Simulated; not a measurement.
`BN=CO` + H–F → `BF` + `N=CO`  (ligand exchange at a B–N bond)

Calculated with an electronic-structure code (gas phase, PBE0-D4/def2-TZVP geometries, no zero-point term in ΔE). CCSD(T)/CBS adds triple-zeta CCSD(T) − MP2 to the extrapolated MP2 energy (def2 sets, frozen cores). This one scheme is used for every species. Functionals use def2-TZVPP. B3LYP here is the variant with VWN-RPA as its local correlation; programs differ in this. Each species was taken in one conformer, which may not be the lowest.

Q: Is it downhill or uphill in electronic energy at CCSD(T)/CBS, and by how much? (Estimate.)

A: the program gave: Downhill: ΔE = -0.37 eV.

Q: What do these levels give: BLYP-D4, B3LYP-D4, CAM-B3LYP-D4, ωB97M-V, PBE, r2SCAN, B3LYP, CAM-B3LYP, MP2/def2-SVP, CCSD/def2-TZVPP, CCSD(T)/def2-TZVPP, SCS-MP2/def2-QZVPP? (Best estimate.)

A: the program gave: BLYP-D4 -0.29, B3LYP-D4 -0.33, CAM-B3LYP-D4 -0.39, ωB97M-V -0.40, PBE -0.24, r2SCAN -0.33, B3LYP -0.37, CAM-B3LYP -0.41, MP2/def2-SVP -0.47, CCSD/def2-TZVPP -0.45, CCSD(T)/def2-TZVPP -0.41, SCS-MP2/def2-QZVPP -0.42 eV.

Largest T1 diagnostic among the species: 0.015.

The D4 term adds +0.04 eV with B3LYP and +0.02 eV with PBE0; it sums over pairs of atoms, weighted by their polarisabilities, and B3LYP, whose exchange is more repulsive, gets the larger term. In def2-TZVPP, CCSD(T) changes the Hartree–Fock value by +0.26 eV (the triples alone add +0.04 eV) and MP2 changes it by +0.30 eV. From PBE to PBE0 (25 % exact exchange), in def2-TZVPP and without D4, ΔE moves by −0.06 eV.

Wall-clock times of runs on species here (2 to 8 atoms): CCSD(T)/def2-SVP single point (4 runs), 0.15 to 3.4 s each; B3LYP-D4/def2-TZVPP single point (4 runs), 0.25 to 4.3 s each; CCSD(T)/def2-TZVPP single point (4 runs), 0.25 to 69 s each; MP2/def2-QZVPP single point, 22 s. They ran on 2 threads of Arm Neoverse N1 or Arm Neoverse V2 (where recorded). Some hosts were shared with other jobs. The program was a development build.
